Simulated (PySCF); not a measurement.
## The 44-electron isoelectronic series, spin-free X2C

Calculated with PySCF 2.14 from differences of total energies of unrestricted determinants, without spin-orbit coupling. Each ion has its own even-tempered basis scaled to its charge (23s16p12d5f4g for the first); frozen: [Ar] 3d10. Ionisation energies in eV.

```json
{"ion": "Cd⁴⁺", "configuration": "[Kr] 4d8 (3F)", "UHF": "68.195", "MP2 (outer shells)": "69.655", "NIST (with spin-orbit, Breit and QED)": "67.9 ± 1.9 (t)"}
{"ion": "Te⁸⁺", "configuration": "[Kr] 4d8 (3F)", "UHF": "167.11", "MP2 (outer shells)": "n/a", "NIST (with spin-orbit, Breit and QED)": "167 ± 2.2 (t)"}
{"ion": "Pm¹⁷⁺", "configuration": "[Kr] 4d8 (3F)", "UHF": "498.85", "MP2 (outer shells)": "499.70", "NIST (with spin-orbit, Breit and QED)": "497 ± 3 (t)"}
{"ion": "Dy²²⁺", "configuration": "[Kr] 4d8 (3F)", "UHF": "745.85", "MP2 (outer shells)": "746.56", "NIST (with spin-orbit, Breit and QED)": "743 ± 4 (t)"}
{"ion": "Lu²⁷⁺", "configuration": "[Kr] 4d8 (3F)", "UHF": "1036.6", "MP2 (outer shells)": "1037.2", "NIST (with spin-orbit, Breit and QED)": "1032 ± 4 (t)"}
{"ion": "W³⁰⁺", "configuration": "[Kr] 4d8 (3F)", "UHF": "1232.0", "MP2 (outer shells)": "1232.5", "NIST (with spin-orbit, Breit and QED)": "1230.4 ± 1.4 (s)"}
{"ion": "Ac⁴⁵⁺", "configuration": "[Kr] 4d8 (3F)", "UHF": "2448.0", "MP2 (outer shells)": "2448.4", "NIST (with spin-orbit, Breit and QED)": "2430 ± 4 (t)"}
{"ion": "Cm⁵²⁺", "configuration": "[Kr] 4d8 (3F)", "UHF": "3152.9", "MP2 (outer shells)": "3153.3", "NIST (with spin-orbit, Breit and QED)": "3125 ± 4 (t)"}
{"ion": "Cf⁵⁴⁺", "configuration": "[Kr] 4d8 (3F)", "UHF": "3370.6", "MP2 (outer shells)": "3371.0", "NIST (with spin-orbit, Breit and QED)": "3340 ± 5 (t)"}
{"ion": "Fm⁵⁶⁺", "configuration": "[Kr] 4d8 (3F)", "UHF": "3595.7", "MP2 (outer shells)": "3596.2", "NIST (with spin-orbit, Breit and QED)": "3561 ± 5 (t)"}
{"ion": "No⁵⁸⁺", "configuration": "[Kr] 4d8 (3F)", "UHF": "3828.2", "MP2 (outer shells)": "3828.6", "NIST (with spin-orbit, Breit and QED)": "3790 ± 6 (t)"}
{"ion": "Rf⁶⁰⁺", "configuration": "[Kr] 4d8 (3F)", "UHF": "4066.8", "MP2 (outer shells)": "4067.2", "NIST (with spin-orbit, Breit and QED)": "4025 ± 10 (t)"}
{"ion": "Sg⁶²⁺", "configuration": "[Kr] 4d8 (3F)", "UHF": "4313.8", "MP2 (outer shells)": "4314.2", "NIST (with spin-orbit, Breit and QED)": "4267 ± 15 (t)"}
{"ion": "Hs⁶⁴⁺", "configuration": "[Kr] 4d8 (3F)", "UHF": "4568.0", "MP2 (outer shells)": "4568.5", "NIST (with spin-orbit, Breit and QED)": "4516 ± 24 (t)"}
{"ion": "Ds⁶⁶⁺", "configuration": "[Kr] 4d8 (3F)", "UHF": "4829.7", "MP2 (outer shells)": "4830.1", "NIST (with spin-orbit, Breit and QED)": "4770 ± 40 (t)"}
```

Each ion has its own basis, which adds noise of up to about 0.1 % along the series.

NIST values marked (s) are semi-empirical, (t) theoretical. Open shells are high-spin determinants of the terms that Hund's rules give; for the heavier ions, far from LS coupling, these are not the ground levels.

Spin-orbit coupling of the open shells is absent from the calculated values and included in NIST's; it grows fast with Z.
